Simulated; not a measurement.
Reactions of C2H9NSn (`CC[NH][SnH3]`).

Calculated with an electronic-structure code (gas phase, PBE0-D4/def2-TZVP geometries, no zero-point term in ΔE). CCSD(T)/CBS is the MP2 limit (def2-TZVPP, def2-QZVPP) plus CCSD(T) − MP2 in def2-TZVPP, frozen cores. This one scheme is used for every species. Functionals use def2-TZVPP. Triplets are unrestricted, without spin–orbit coupling. Elements past krypton have def2 core potentials. For Ga, Sb, Sn outer-core shells are correlated without core-valence functions, which leaves a few kJ/mol of doubt a bond. Scalar relativity is left out up to krypton. One conformer a species, not always the lowest.

```json
{"reaction": "`CC[NH][SnH3]` + `O[SiH2][SiH3]` → `[SiH3][SiH2][O][SnH3]` + `CCN`", "ωB97M-V (eV)": "-0.50", "MP2/CBS(def2) (eV)": "-0.47"}
{"reaction": "`CC[NH][SnH3]` + `[CH3][Ga]([NH2])[OH]` → `C[O][Ga]([CH3])[NH2]` + `C[NH][SnH3]`", "ωB97M-V (eV)": "0.70", "MP2/CBS(def2) (eV)": "0.81"}
{"reaction": "`CC[NH][SnH3]` + `[SiH3]S` → `[SiH3][S][SnH3]` + `CCN`", "ωB97M-V (eV)": "-0.83", "MP2/CBS(def2) (eV)": "-0.84"}
{"reaction": "`CC[NH][SnH3]` + H₂ → `C[NH][SnH3]` + CH₄", "ωB97M-V (eV)": "-0.62", "MP2/CBS(def2) (eV)": "-0.56"}
{"reaction": "`CC[NH][SnH3]` + H₂S → `[SH][SnH3]` + `CCN`", "ωB97M-V (eV)": "-0.74", "MP2/CBS(def2) (eV)": "-0.70"}
{"reaction": "`CC[NH][SnH3]` + H₂O → `[OH][SnH3]` + `CCN`", "ωB97M-V (eV)": "-0.28", "MP2/CBS(def2) (eV)": "-0.17"}
{"reaction": "`CC[NH][SnH3]` + `C#CCC` → `CC#CCC` + `C[NH][SnH3]`", "ωB97M-V (eV)": "-0.11", "MP2/CBS(def2) (eV)": "-0.09"}
{"reaction": "`CC[NH][SnH3]` → `[CH2]` (triplet) + `C[NH][SnH3]`", "ωB97M-V (eV)": "4.63", "MP2/CBS(def2) (eV)": "4.76"}
{"reaction": "`CC[NH][SnH3]` + `N[SiH](F)[O][SbH2]` → `N[SiH](F)[O][SnH3]` + `CC[NH][SbH2]`", "ωB97M-V (eV)": "-0.23", "MP2/CBS(def2) (eV)": "-0.26"}
{"reaction": "`CC[NH][SnH3]` + H–F → `FC[NH][SnH3]` + CH₄", "ωB97M-V (eV)": "-0.14", "MP2/CBS(def2) (eV)": "0.10"}
```

Q: Give the CCSD(T)/CBS values in the same order. (Estimate.)

A: The calculation gave: -0.50, 0.74, -0.81, -0.59, -0.70, -0.21, -0.08, 4.62, -0.24, 0.02 eV.

Largest T1 diagnostic: 0.014, for `[SiH3][SiH2][O][SnH3]`.

Wall-clock times of runs on species here (2 to 13 atoms): PBE0-D4/def2-TZVPP single point (23 runs), 0.05 to 6 s each on 2 to 4 threads, plus one NVIDIA H100 GPU for one of the runs; CCSD(T)/def2-QZVPP single point (7 runs), 0.15 s to 1.9 min each on 2 to 4 threads; MP2/def2-QZVPP single point (16 runs), 4.4 to 33 s each on 2 to 4 threads, plus one NVIDIA H100 GPU for 2 of the runs; PBE0-D4/def2-TZVP vibrational analysis (19 runs), 0.15 s to 3.5 min each on 2 to 4 threads, plus one NVIDIA H100 GPU for one of the runs. They ran on various AMD EPYC, Arm Neoverse and Intel Xeon processors (where recorded). Some hosts and some GPUs were shared, and the program was a development build.
